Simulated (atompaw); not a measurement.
**Plane-wave convergence, PAW (atompaw) potential for Ra (Z = 88)**

Ra, PAW, made with atompaw 4.2.0.5 (PBE, scalar-relativistic). Core [Xe] 4f14 5d10 6s2, reference 6p6 6d0 7s2 7p0. Waves: 7s (bound): rc 3.00 bohr; 7s channel at 3.4 Ry: rc 3.00 bohr; 6p (bound): rc 3.00 bohr; 7p (bound, empty): rc 3.00 bohr; 6d (bound, empty): rc 3.00 bohr; 6d channel at 1.3 Ry: rc 3.00 bohr. Local part: bessel scheme, radius 2.65 bohr. Core correction: smooth core density matched at 2.15 bohr. Augmentation charge: sinc compensation charge, radius 2.95 bohr; PAW radius 3.00 bohr; waves and projectors: custom rrkj gramschmidtortho.

The pseudo-atom Hamiltonian at the reference potential is diagonalised in spherical Bessel functions j_l(qr) that vanish at 20 bohr, with q² up to the cutoff. All-electron valence levels (Ry): 7s -0.2412, 6p -1.2186, 7p -0.0741, 6d -0.0964.

Task: How do the lowest levels (Ry) of each channel move with the cutoff, and are there ghosts?

Result:

```json
{"cutoff (Ry)": "8", "s #1": "-2.9114", "s #2": "-0.2362", "s #3": "0.0026", "p #1": "-1.2175", "p #2": "-0.0706", "d #1": "-0.0952", "d #2": "0.0485", "f #1": "0.0833", "f #2": "0.1872", "Σ f·Δε (mRy)": "16.5"}
{"cutoff (Ry)": "10", "s #1": "-3.1088", "s #2": "-0.2405", "s #3": "0.0019", "p #1": "-1.2183", "p #2": "-0.0725", "d #1": "-0.0962", "d #2": "0.0483", "f #1": "0.0833", "f #2": "0.1872", "Σ f·Δε (mRy)": "2.7"}
{"cutoff (Ry)": "12", "s #1": "-3.1485", "s #2": "-0.2411", "s #3": "0.0018", "p #1": "-1.2184", "p #2": "-0.0736", "d #1": "-0.0964", "d #2": "0.0483", "f #1": "0.0833", "f #2": "0.1872", "Σ f·Δε (mRy)": "1.5"}
{"cutoff (Ry)": "15", "s #1": "-3.1520", "s #2": "-0.2411", "s #3": "0.0018", "p #1": "-1.2185", "p #2": "-0.0739", "d #1": "-0.0964", "d #2": "0.0483", "f #1": "0.0833", "f #2": "0.1872", "Σ f·Δε (mRy)": "0.5"}
{"cutoff (Ry)": "18", "s #1": "-3.1521", "s #2": "-0.2412", "s #3": "0.0018", "p #1": "-1.2186", "p #2": "-0.0740", "d #1": "-0.0964", "d #2": "0.0483", "f #1": "0.0833", "f #2": "0.1872", "Σ f·Δε (mRy)": "0.2"}
{"cutoff (Ry)": "21", "s #1": "-3.1522", "s #2": "-0.2412", "s #3": "0.0018", "p #1": "-1.2186", "p #2": "-0.0740", "d #1": "-0.0964", "d #2": "0.0483", "f #1": "0.0833", "f #2": "0.1872", "Σ f·Δε (mRy)": "0.2"}
{"cutoff (Ry)": "400", "s #1": "-3.1523", "s #2": "-0.2412", "s #3": "0.0018", "p #1": "-1.2186", "p #2": "-0.0740", "d #1": "-0.0964", "d #2": "0.0483", "f #1": "0.0833", "f #2": "0.1872", "Σ f·Δε (mRy)": "0.0"}
```

Result: ghost state, extra bound levels that the all-electron valence spectrum of the same l lacks: s at -42.9 eV (a true bound ghost makes a file unfit for plane-wave use); 10 mRy is reached at 10 Ry and 1 mRy at 15 Ry.

The atompaw run behind this took 14 s of wall time on one thread (processor not recorded).
